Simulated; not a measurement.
**Nudged elastic band run: ClH₅OW**

Input file:

```yaml
crystal:
  periodic: [false, false, false]
  atoms:
    - { symbol: W, position_ang: [0.189717, -0.173423, 0.411629] }
    - { symbol: Cl, position_ang: [1.051279, 0.138066, 2.529634] }
    - { symbol: H, position_ang: [1.386204, 0.955338, 0.070926] }
    - { symbol: H, position_ang: [-0.322589, 0.962819, -0.728276] }
    - { symbol: H, position_ang: [-1.427161, 0.344152, 0.51353] }
    - { symbol: O, position_ang: [0.14615, -1.995793, -0.127465] }
    - { symbol: H, position_ang: [-0.346005, -2.54877, 0.509743] }
    - { symbol: H, position_ang: [0.925306, -0.179488, -1.08612] }
basis:
  gaussian: { orbitals: def2-SVP }
hamiltonian:
  xc: b3lyp
neb:
  order_check: false
  images: 9
  f_tol: 0.05
  max_iterations: 45
  final_atoms:
    - { symbol: W, position_ang: [0.0309988, -0.34179447, -0.69445689] }
    - { symbol: Cl, position_ang: [1.11743239, 0.07730197, 2.55314356] }
    - { symbol: H, position_ang: [1.04319033, 0.80083504, 1.45279875] }
    - { symbol: H, position_ang: [0.67822453, 1.15430997, -0.10570429] }
    - { symbol: H, position_ang: [-1.41196436, 0.17866286, 0.00096398] }
    - { symbol: O, position_ang: [0.05683694, -1.96043933, 0.16757593] }
    - { symbol: H, position_ang: [0.26530926, -2.02020776, 1.11974841] }
    - { symbol: H, position_ang: [-0.1771269, -0.38576729, -2.40046845] }
  initial_path:
    images:
      - { positions_ang: [[0.189717, -0.173423, 0.411629], [1.051279, 0.138066, 2.529634], [1.386204, 0.955338, 0.070926], [-0.322589, 0.962819, -0.728276], [-1.427161, 0.344152, 0.51353], [0.14615, -1.995793, -0.127465], [-0.346005, -2.54877, 0.509743], [0.925306, -0.179488, -1.08612]] }
      - { positions_ang: [[0.15430922, -0.14312739, 0.32277907], [1.03425565, 0.14076751, 2.49755139], [1.46646784, 0.77622515, 0.19574179], [-0.2622689, 1.10908808, -0.61126763], [-1.48228864, 0.26268536, 0.38077356], [0.12705018, -1.98814572, -0.08354378], [-0.20140824, -2.48500857, 0.60946751], [0.7667839, -0.16958343, -1.21790093]] }
      - { positions_ang: [[0.11890144, -0.11283178, 0.23392915], [1.01723229, 0.14346903, 2.46546879], [1.54673168, 0.59711231, 0.32055759], [-0.2019488, 1.25535715, -0.49425926], [-1.53741628, 0.18121872, 0.24801712], [0.10795036, -1.98049845, -0.03962255], [-0.05681148, -2.42124713, 0.70919202], [0.60826179, -0.15967885, -1.34968185]] }
      - { positions_ang: [[0.08349366, -0.08253616, 0.14507922], [1.00020894, 0.14617054, 2.43338618], [1.62699552, 0.41799946, 0.44537338], [-0.1416287, 1.40162623, -0.37725089], [-1.59254392, 0.09975208, 0.11526069], [0.08885054, -1.97285117, 0.00429867], [0.08778528, -2.3574857, 0.80891654], [0.44973969, -0.14977428, -1.48146278]] }
      - { positions_ang: [[0.04808588, -0.05224055, 0.05622929], [0.98318558, 0.14887205, 2.40130357], [1.70725936, 0.23888661, 0.57018917], [-0.0813086, 1.54789531, -0.26024252], [-1.64767156, 0.01828544, -0.01749575], [0.06975072, -1.96520389, 0.0482199], [0.23238204, -2.29372426, 0.90864105], [0.29121759, -0.1398697, -1.61324371]] }
      - { positions_ang: [[0.0126781, -0.02194494, -0.03262063], [0.96616223, 0.15157356, 2.36922096], [1.7875232, 0.05977377, 0.69500497], [-0.0209885, 1.69416438, -0.14323415], [-1.70279921, -0.0631812, -0.15025219], [0.0506509, -1.95755662, 0.09214112], [0.3769788, -2.22996283, 1.00836556], [0.13269548, -0.12996513, -1.74502464]] }
      - { positions_ang: [[0.01634224, -0.08591484, -0.16498789], [0.99641626, 0.13671924, 2.40600548], [1.63865663, 0.20798602, 0.84656372], [0.1188541, 1.5861935, -0.13572818], [-1.64463224, -0.01481239, -0.12000896], [0.05188811, -1.95813316, 0.10722808], [0.35464489, -2.18801182, 1.03064213], [0.07073101, -0.18112556, -1.8761134]] }
      - { positions_ang: [[0.02000638, -0.14988475, -0.29735514], [1.02667029, 0.12186493, 2.44279], [1.48979005, 0.35619828, 0.99812248], [0.25869671, 1.47822262, -0.12822221], [-1.58646527, 0.03355642, -0.08976572], [0.05312531, -1.9587097, 0.12231505], [0.33231098, -2.1460608, 1.0529187], [0.00876653, -0.23228599, -2.00720216]] }
      - { positions_ang: [[0.02367052, -0.21385465, -0.42972239], [1.05692433, 0.10701061, 2.47957452], [1.34092348, 0.50441053, 1.14968124], [0.39853932, 1.37025174, -0.12071624], [-1.5282983, 0.08192524, -0.05952249], [0.05436252, -1.95928625, 0.13740201], [0.30997708, -2.10410979, 1.07519527], [-0.05319795, -0.28344642, -2.13829092]] }
      - { positions_ang: [[0.02733466, -0.27782456, -0.56208964], [1.08717836, 0.09215629, 2.51635904], [1.1920569, 0.65262279, 1.30123999], [0.53838192, 1.26228085, -0.11321027], [-1.47013133, 0.13029405, -0.02927925], [0.05559973, -1.95986279, 0.15248897], [0.28764317, -2.06215877, 1.09747184], [-0.11516242, -0.33460685, -2.26937969]] }
      - { positions_ang: [[0.0309988, -0.34179447, -0.69445689], [1.11743239, 0.07730197, 2.55314356], [1.04319033, 0.80083504, 1.45279875], [0.67822453, 1.15430997, -0.10570429], [-1.41196436, 0.17866286, 0.00096398], [0.05683694, -1.96043933, 0.16757593], [0.26530926, -2.02020776, 1.11974841], [-0.1771269, -0.38576729, -2.40046845]] }
```

Command:

```bash
$ dft run input.yaml --threads 1 --pin off --max-ram 2048MiB --backend cpu --events-out ev --progress --plain --runs-dir out
```

Output, in part (warnings, iteration lines):

```
NEB end point (image 0): max|allowed force component| = 2.991e-2 eV/Å (the criterion of neb.relax_end_points is 1.000e-2)
NEB end point (image 10): max|allowed force component| = 1.803e-2 eV/Å (the criterion of neb.relax_end_points is 1.000e-2)
NEB iter   1: max|band force component| = 5.974e0 eV/Å  barrier→ = 5.3992 eV  barrier← = 3.0440 eV  Δτ_max = 0.2000 Å  (531 SCF iters)
NEB iter   2: max|band force component| = 2.655e0 eV/Å  barrier→ = 4.2342 eV  barrier← = 1.8790 eV  Δτ_max = 0.2000 Å  (414 SCF iters)
NEB iter   3: max|band force component| = 2.275e0 eV/Å  barrier→ = 3.8975 eV  barrier← = 1.5423 eV  Δτ_max = 0.2000 Å  (378 SCF iters)
NEB iter   4: max|band force component| = 3.630e0 eV/Å  barrier→ = 3.2587 eV  barrier← = 0.9035 eV  Δτ_max = 0.1013 Å  (359 SCF iters)
NEB iter   5: max|band force component| = 1.745e0 eV/Å  barrier→ = 2.8551 eV  barrier← = 0.4998 eV  Δτ_max = 0.2000 Å  (356 SCF iters)
NEB iter   6: max|band force component| = 1.506e0 eV/Å  barrier→ = 2.5890 eV  barrier← = 0.2338 eV  Δτ_max = 0.2000 Å  (345 SCF iters)
NEB iter   7: max|band force component| = 1.147e0 eV/Å  barrier→ = 2.5518 eV  barrier← = 0.1966 eV  Δτ_max = 0.2000 Å  (336 SCF iters)
NEB iter   8: max|band force component| = 1.039e0 eV/Å  barrier→ = 2.4304 eV  barrier← = 0.0752 eV  Δτ_max = 0.1591 Å  (330 SCF iters)
NEB iter   9: max|band force component| = 8.068e-1 eV/Å  barrier→ = 2.3944 eV  barrier← = 0.0391 eV  Δτ_max = 0.1921 Å  (328 SCF iters)
NEB iter  10: max|band force component| = 4.161e-1 eV/Å  barrier→ = 2.3952 eV  barrier← = 0.0400 eV  CI = image 9  Δτ_max = 0.1977 Å  (334 SCF iters)
NEB iter  11: max|band force component| = 4.582e-1 eV/Å  barrier→ = 2.3858 eV  barrier← = 0.0306 eV  CI = image 8  Δτ_max = 0.1019 Å  (328 SCF iters)
NEB iter  12: max|band force component| = 7.079e-1 eV/Å  barrier→ = 2.3839 eV  barrier← = 0.0287 eV  CI = image 8  Δτ_max = 0.0505 Å  (326 SCF iters)
NEB iter  13: max|band force component| = 6.138e-1 eV/Å  barrier→ = 2.3823 eV  barrier← = 0.0271 eV  CI = image 8  Δτ_max = 0.0507 Å  (321 SCF iters)
NEB iter  14: max|band force component| = 4.118e-1 eV/Å  barrier→ = 2.3809 eV  barrier← = 0.0257 eV  CI = image 8  Δτ_max = 0.0507 Å  (328 SCF iters)
NEB iter  15: max|band force component| = 3.105e-1 eV/Å  barrier→ = 2.3797 eV  barrier← = 0.0245 eV  CI = image 8  Δτ_max = 0.1023 Å  (325 SCF iters)
NEB iter  16: max|band force component| = 4.140e-1 eV/Å  barrier→ = 2.3794 eV  barrier← = 0.0242 eV  CI = image 8  Δτ_max = 0.0506 Å  (326 SCF iters)
NEB iter  17: max|band force component| = 4.463e-1 eV/Å  barrier→ = 2.3791 eV  barrier← = 0.0239 eV  CI = image 8  Δτ_max = 0.0251 Å  (325 SCF iters)
NEB iter  18: max|band force component| = 3.900e-1 eV/Å  barrier→ = 2.3790 eV  barrier← = 0.0237 eV  CI = image 8  Δτ_max = 0.0252 Å  (333 SCF iters)
NEB iter  19: max|band force component| = 4.099e-1 eV/Å  barrier→ = 2.3788 eV  barrier← = 0.0236 eV  CI = image 8  Δτ_max = 0.0251 Å  (331 SCF iters)
NEB iter  20: max|band force component| = 4.738e-1 eV/Å  barrier→ = 2.3788 eV  barrier← = 0.0236 eV  CI = image 8  Δτ_max = 0.0504 Å  (323 SCF iters)
NEB iter  21: max|band force component| = 5.449e-1 eV/Å  barrier→ = 2.3788 eV  barrier← = 0.0235 eV  CI = image 8  Δτ_max = 0.1019 Å  (309 SCF iters)
NEB iter  22: max|band force component| = 5.855e-1 eV/Å  barrier→ = 2.3788 eV  barrier← = 0.0235 eV  CI = image 8  Δτ_max = 0.2000 Å  (314 SCF iters)
NEB iter  23: max|band force component| = 8.810e-1 eV/Å  barrier→ = 2.3787 eV  barrier← = 0.0235 eV  CI = image 8  Δτ_max = 0.1006 Å  (329 SCF iters)
NEB iter  24: max|band force component| = 7.080e-1 eV/Å  barrier→ = 2.3788 eV  barrier← = 0.0235 eV  CI = image 8  Δτ_max = 0.1021 Å  (308 SCF iters)
NEB iter  25: max|band force component| = 5.903e-1 eV/Å  barrier→ = 2.3788 eV  barrier← = 0.0235 eV  CI = image 8  Δτ_max = 0.1020 Å  (302 SCF iters)
NEB iter  26: max|band force component| = 4.571e-1 eV/Å  barrier→ = 2.3788 eV  barrier← = 0.0236 eV  CI = image 8  Δτ_max = 0.1020 Å  (304 SCF iters)
NEB iter  27: max|band force component| = 6.622e-1 eV/Å  barrier→ = 2.3788 eV  barrier← = 0.0236 eV  CI = image 8  Δτ_max = 0.0506 Å  (299 SCF iters)
NEB iter  28: max|band force component| = 8.347e-1 eV/Å  barrier→ = 2.3851 eV  barrier← = 0.0298 eV  CI = image 9  Δτ_max = 0.0502 Å  (316 SCF iters)
NEB iter  29: max|band force component| = 7.588e-1 eV/Å  barrier→ = 2.3829 eV  barrier← = 0.0277 eV  CI = image 8  Δτ_max = 0.1007 Å  (325 SCF iters)
NEB iter  30: max|band force component| = 6.463e-1 eV/Å  barrier→ = 2.4118 eV  barrier← = 0.0566 eV  CI = image 9  Δτ_max = 0.1016 Å  (328 SCF iters)
NEB iter  31: max|band force component| = 8.111e-1 eV/Å  barrier→ = 2.3780 eV  barrier← = 0.0227 eV  CI = image 8  Δτ_max = 0.1019 Å  (317 SCF iters)
NEB iter  32: max|band force component| = 9.037e-1 eV/Å  barrier→ = 2.3823 eV  barrier← = 0.0271 eV  CI = image 9  Δτ_max = 0.1000 Å  (317 SCF iters)
NEB iter  33: max|band force component| = 4.545e-1 eV/Å  barrier→ = 2.3723 eV  barrier← = 0.0170 eV  CI = image 9  Δτ_max = 0.1006 Å  (315 SCF iters)
NEB iter  34: max|band force component| = 4.900e-1 eV/Å  barrier→ = 2.3727 eV  barrier← = 0.0175 eV  CI = image 9  Δτ_max = 0.0505 Å  (315 SCF iters)
NEB iter  35: max|band force component| = 4.745e-1 eV/Å  barrier→ = 2.3753 eV  barrier← = 0.0201 eV  CI = image 9  Δτ_max = 0.0503 Å  (315 SCF iters)
NEB iter  36: max|band force component| = 5.456e-1 eV/Å  barrier→ = 2.3745 eV  barrier← = 0.0193 eV  CI = image 9  Δτ_max = 0.0506 Å  (321 SCF iters)
NEB iter  37: max|band force component| = 5.379e-1 eV/Å  barrier→ = 2.3715 eV  barrier← = 0.0163 eV  CI = image 9  Δτ_max = 0.0504 Å  (317 SCF iters)
NEB iter  38: max|band force component| = 5.009e-1 eV/Å  barrier→ = 2.3704 eV  barrier← = 0.0152 eV  CI = image 9  Δτ_max = 0.1005 Å  (317 SCF iters)
NEB iter  39: max|band force component| = 5.276e-1 eV/Å  barrier→ = 2.3697 eV  barrier← = 0.0145 eV  CI = image 9  Δτ_max = 0.1990 Å  (312 SCF iters)
NEB iter  40: max|band force component| = 4.501e-1 eV/Å  barrier→ = 2.3696 eV  barrier← = 0.0144 eV  CI = image 9  Δτ_max = 0.1940 Å  (325 SCF iters)
NEB iter  41: max|band force component| = 4.378e-1 eV/Å  barrier→ = 2.3698 eV  barrier← = 0.0146 eV  CI = image 9  Δτ_max = 0.1993 Å  (324 SCF iters)
NEB iter  42: max|band force component| = 7.095e-1 eV/Å  barrier→ = 2.3699 eV  barrier← = 0.0147 eV  CI = image 9  Δτ_max = 0.1016 Å  (321 SCF iters)
NEB iter  43: max|band force component| = 4.985e-1 eV/Å  barrier→ = 2.3698 eV  barrier← = 0.0146 eV  CI = image 9  Δτ_max = 0.0997 Å  (321 SCF iters)
NEB iter  44: max|band force component| = 1.863e-1 eV/Å  barrier→ = 2.3698 eV  barrier← = 0.0146 eV  CI = image 9  Δτ_max = 0.0993 Å  (318 SCF iters)
NEB iter  45: max|band force component| = 2.021e-1 eV/Å  barrier→ = 2.3700 eV  barrier← = 0.0148 eV  CI = image 9  Δτ_max = 0.0501 Å  (317 SCF iters)
Error: NEB band did not converge after 45 iterations: max|band force component| = 2.02e-1 eV/Å (threshold 5.0e-2); raise `neb.max_iterations` in a new run, which can start from the last band evaluated (`neb.initial_path`, with `crystal.atoms` and `neb.final_atoms` set to its first and last images), …
```

The run ended unconverged. The band didn't meet its force threshold, so its energies are provisional: the largest band force was still 0.20 eV/Å, and over the last iterations the top stayed at 2.37 eV. The orbitals stay closed-shell, which can raise the energy where a bond breaks towards radicals; this wasn't checked here.

Final band (atoms are numbered from 1 in the order of the input):

```csv
image,path coordinate (Å),energy (kcal/mol),W1–Cl2 (Å),W1–H3 (Å),Cl2–H3 (Å)
0,0.00,0.0,2.31,1.68,2.61
1,0.95,3.7,2.28,1.69,2.62
2,1.89,17.3,2.26,1.69,2.68
3,2.84,21.0,2.35,1.70,2.58
4,3.79,11.4,2.37,1.69,2.60
5,4.73,1.4,2.37,1.68,2.57
6,5.68,18.2,2.41,1.69,2.59
7,6.63,33.2,2.55,1.66,2.40
8,7.58,53.1,2.94,1.73,1.88
9,8.52,54.7,3.46,2.46,1.33
10,9.33,54.3,3.45,2.63,1.32
```

Time of the run: 33 min on 1 thread of Arm Neoverse V1 (shared host), peak memory 0.18 GiB.
